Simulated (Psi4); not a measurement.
**MP2, SCS-MP2 and SOS-MP2 from spin components**

System: C4H7 (SMILES C=C([CH2-])C), charge -1, singlet, geometry from GFN2-xTB (a gas-phase anion, which may not be bound at this level). Level: MP2/def2-SVP in Psi4. Sums are taken with unrounded values, so a last digit can differ.

The Psi4 input:
```
memory 2 GB

molecule mol {
-1 1
C    -0.190241    0.130603    1.423309
C    -0.004990    0.116648    0.059086
H    -0.287449    1.056326    1.975773
H    -0.207554   -0.779681    2.011697
C     0.086767    1.204930   -0.780612
H     0.177322    1.091179   -1.855013
H    -0.032235    2.217556   -0.417331
C     0.103564   -1.248710   -0.600348
H     0.366004   -2.021010    0.126191
H    -0.848143   -1.536620   -1.061734
H     0.861453   -1.248571   -1.388200
}

set {
  basis def2-svp
  reference rhf
  freeze_core true
}

energy('mp2')
print_variables()
```

It gave an SCF energy of -155.332851 Eh, a same-spin correlation energy of -0.133312 Eh and an opposite-spin one of -0.432947 Eh.

Question: Work out the MP2, SCS-MP2 (6/5 and 1/3) and SOS-MP2 (1.3 and 0) correlation and total energies.

Answer: MP2: -0.432947 + (-0.133312) = -0.566259 Eh, total -155.899110 Eh, as the program printed. SCS-MP2: 1.2 × (-0.432947) + (-0.133312)/3 = -0.563973 Eh, total -155.896825 Eh. SOS-MP2: 1.3 × (-0.432947) = -0.562831 Eh, total -155.895682 Eh. Opposite spins carry 76 % of the MP2 correlation; same-spin pairs are already kept apart by exchange.
